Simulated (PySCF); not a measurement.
## Peak assignment

Geometry (Å), atoms numbered from 1 in this order:
```xyz
37

Si    0.5084    1.7023    0.7442
H     0.1810    1.7099    2.2072
C     2.3580    1.9906    0.5869
H     2.6445    2.9434    1.0604
H     2.6861    2.0233   -0.4632
H     2.9091    1.1803    1.0889
C    -0.4604    3.1283   -0.0062
H    -0.1177    3.4007   -1.0140
H    -0.3458    4.0153    0.6375
H    -1.5330    2.8847   -0.0566
N     0.0345    0.1143    0.1497
Si   -0.4668   -1.0337    1.4040
C    -0.6718   -2.7887    0.7497
C     0.8354   -1.1448    2.7593
C    -2.1176   -0.4862    2.1207
Si   -0.0109   -0.2830   -1.5684
C     0.5342    1.1769   -2.6293
C    -1.7684   -0.6982   -2.1027
C     1.1567   -1.7003   -1.9812
H     0.2970   -3.2482    0.5032
H    -1.3302   -2.8756   -0.1260
H    -1.1222   -3.3866    1.5590
H     1.8144   -1.4119    2.3302
H     0.5577   -1.9320    3.4792
H     0.9513   -0.2044    3.3174
H    -2.8851   -0.4677    1.3302
H    -2.4596   -1.1716    2.9126
H    -2.0531    0.5247    2.5516
H    -0.2082    1.9876   -2.6413
H     0.6414    0.8136   -3.6643
H     1.5056    1.5984   -2.3302
H    -2.4290    0.1603   -1.8995
H    -1.8069   -0.9056   -3.1844
H    -2.1856   -1.5708   -1.5794
H     1.2058   -1.8370   -3.0737
H     0.8427   -2.6558   -1.5395
H     2.1736   -1.4763   -1.6216
```

[PySCF 2.14.0 with density-fitted response routines: geometry: PBE0-D3(BJ)/def2-SVP; shieldings: GIAO B3LYP/pcSseg-1; isolated molecule; one conformer; fast rotation and ring inversion assumed for equivalent nuclei; no relativistic terms]

Scale: TMS for 13C and 1H (reference shieldings calculated alike).

Question: Assign these signals to the numbered atoms. 13C{1H} NMR (computed): δ 4.0, 3.1.

Answer: 
4.0 → C13/C14/C15/C17/C18/C19, carbon bonded to Si, 3 H
3.1 → C3/C7, carbon bonded to Si, 3 H

C13/C14/C15/C17/C18/C19 and C3/C7 lie closer than the usual error of such a calculation, so a measured spectrum could show them in the other order.

Question: Assign these signals to the numbered atoms. 1H NMR (400 MHz, computed): δ 4.62 (sept, 1H), 0.20 (d, 6H), 0.17 (s, 18H).

Answer: 
4.62 → H2, hydrogen on a silicon bonded to 2 C, N
0.20 → H4/H5/H6/H8/H9/H10, hydrogen on a carbon bonded to Si
0.17 → H20/H21/H22/H23/H24/H25/H26/H27/H28/H29/H30/H31/H32/H33/H34/H35/H36/H37, hydrogen on a carbon bonded to Si

H4/H5/H6/H8/H9/H10 and H20/H21/H22/H23/H24/H25/H26/H27/H28/H29/H30/H31/H32/H33/H34/H35/H36/H37 lie closer than the usual error of such a calculation, so a measured spectrum could show them in the other order.

Shifts are as computed. Against solution values, carbons near 30 ppm lie about +2 ppm off and those near 130 ppm about +6 ppm. Of 1313 compounds with measured shifts, 239 miss one by over three times the rms of a fit or turn the order of signals round; such compounds aren't used in these exercises. No couplings were computed; multiplicities are counted from neighbouring protons, with m where these are inequivalent, close in shift, in a saturated or five-membered ring or joined by F or P, and br s for small geminal =CH2 splittings.

The B3LYP/pcSseg-1 NMR shielding run behind this (37 atoms in its input) needed 65 s of wall time on 2 threads of Intel Xeon 6975P-C, with a peak memory of 3.1 GiB. The host was shared with other jobs.
